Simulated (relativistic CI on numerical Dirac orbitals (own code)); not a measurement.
## One change at a time: Lr CI

Base calculation: Dirac-Coulomb-Breit CI, KLI orbitals optimised for each configuration, model QED (radiative potential, 1s self-energy scaled to tabulated hydrogen-like ionisation energies), unscaled Slater integrals.

CI space (outside the closed core 1s2): 2s, 2p, 3s, 3p, 3d, 4s, 4p, 4d, 4f, 5s, 5p, 5d, 5f, 5g, 6s, 6p, 6d. Levels of other configurations are missing.

Variants: (1) P86 correlation estimate; (2) Breit term removed; (3) one mean potential for all configurations. Shifts of the energy above 2s 2S_1/2, in eV, for the lowest level and the first level of each name with at least 55 % of one term (blank where a level changes its place among those of its configuration and J or its character, or is not in the variant):

| Level | Base | Δ(1) | Δ(2) | Δ(3) |
| --- | --- | --- | --- | --- |
| 2s 2S_1/2 | 0.0 | 0.0 | 0.0 | 0.0 |
| 2p 2P°_1/2 | 330.7 | -0.2 | -57.7 | +0.9 |
| 2p 2P°_3/2 | 7737.0 | -0.2 | +18.1 | +0.5 |
| 3s 2S_1/2 | 25237.9 | +1.0 | +38.4 | -0.6 |
| 3p 2P°_1/2 | 25318.5 | +1.1 | +25.2 | -0.4 |
| 3p 2P°_3/2 | 27534.9 | +1.1 | +42.2 | -0.4 |
| 3d 2D_3/2 | 27542.8 | +1.2 | +51.8 | -0.8 |
| 3d 2D_5/2 | 28057.6 | +1.2 | +52.3 | -0.8 |
| 4s 2S_1/2 | 33692.2 | +1.6 | +46.9 | -0.7 |
| 4p 2P°_1/2 | 33723.1 | +1.6 | +41.9 | -0.6 |
| 4p 2P°_3/2 | 34643.0 | +1.6 | +48.2 | -0.6 |
| 4d 2D_3/2 | 34646.7 | +1.7 | +52.1 | -0.8 |
| 4f 2F°_5/2 | 34866.0 | +1.7 | +52.5 | -0.8 |
| 4d 2D_5/2 | 34866.4 | +1.7 | +52.4 | -0.8 |

At this charge energies of transitions that change n are usually good to better than 1 %, and those within a shell (Δn = 0) to a few per cent.

Ionisation energy from the two ground configurations alone: base 43717.8 eV; Breit term removed 43770.5 eV. The NIST ASD value (theoretical) is 43759 eV.

Run times: 4 timed runs behind this took 0.2 to 0.89 s of wall time each, on one thread (processor not recorded).
